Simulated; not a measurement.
Problem. Isoelectronic series with 24 electrons, all held in the configuration [Ar] 3d6, which need not be the ground one along the series. Calculated with a radial shooting solver on a logarithmic mesh with Libxc functionals: scalar-relativistic Kohn-Sham, SCAN, spin-polarised, spherical densities, finite nucleus; open shells are filled with parallel spins first (spin-orbit coupling, left out, can overturn this in heavy ions); meta-GGA in the generalised Kohn-Sham scheme; Fermi nuclear charge, rms radius of each element as measured or else 0.836 A^(1/3) + 0.57 fm. Total energies (hartree) and mean radii <r> (bohr):

ion    E (hartree)  3d down    3d up  3p down
Bk73+  -26284.9375   0.1225   0.1222   0.1358
Es75+  -27601.8329   0.1194   0.1192   0.1322
Md77+  -28965.8738   0.1165   0.1163   0.1288
Lr79+  -30379.0488   0.1138   0.1136   0.1256
Db81+  -31844.3667   0.1111   0.1109   0.1225
Bh83+  -33363.9945   0.1086   0.1084   0.1195
Mt85+  -34940.0716   0.1062   0.1060   0.1166
Rg87+  -36576.5391   0.1038   0.1036   0.1138
Ts93+  -41884.3089  0.09735  0.09718   0.1061

Estimate the row of Mc91+.

Solution. E (hartree) -40044.6482; 3d down 0.09942; 3d up 0.09925; 3p down 0.1085.

Run times: 10 timed runs behind this needed 0.15 to 0.17 s of wall time each (median 0.16 s), on one thread (processor not recorded).
